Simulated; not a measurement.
Al2+, configuration [Ne] 3s0.75 3p0.25 (fractional occupations, a model configuration).

All-electron calculation, Dirac Kohn-Sham, LDA (Slater exchange, Perdew-Wang correlation), spin-unpolarised, spherical densities, finite nucleus; open shells are shared between the two j in proportion to 2j + 1; Fermi nuclear charge, rms radius 3.061 fm. Program: a radial shooting solver on a logarithmic mesh with Libxc functionals.

Energy parts (hartree):
total: -240.77950
kinetic: 241.08189
electron-nucleus: -568.68036
Hartree: 103.82444
exchange-correlation: -17.00547

Orbitals (lengths in bohr, moments of r in powers of bohr; r(max) is where P^2 peaks; r(90%) holds 90 % of the orbital's charge):
orbital,occ.,eigenvalue (hartree),<r>,r(90%),r(max),small-component weight
1s1/2,2,-56.07062,0.1206,0.216,0.07862,2.10e-03
2s1/2,2,-4.72307,0.6274,0.993,0.4977,2.86e-04
2p1/2,2,-3.34547,0.5999,1.02,0.4258,2.66e-04
2p3/2,4,-3.32915,0.6021,1.02,0.4274,2.65e-04
3s1/2,0.75,-0.88586,2.195,3.27,1.900,4.21e-05
3p1/2,0.0833333,-0.64613,2.531,3.82,2.178,3.32e-05
3p3/2,0.166667,-0.64485,2.536,3.83,2.183,3.32e-05
3d3/2,0,-0.36049,3.359,5.17,2.838,1.54e-05
3d5/2,0,-0.36046,3.359,5.17,2.839,1.54e-05
4s1/2,0,-0.32488,4.981,7.16,4.735,1.52e-05

The highest occupied level is 3p3/2 at -17.547 eV. The electron density at the nucleus is 1485 e/bohr^3.

The run behind this took 0.07 s on one thread (processor not recorded).
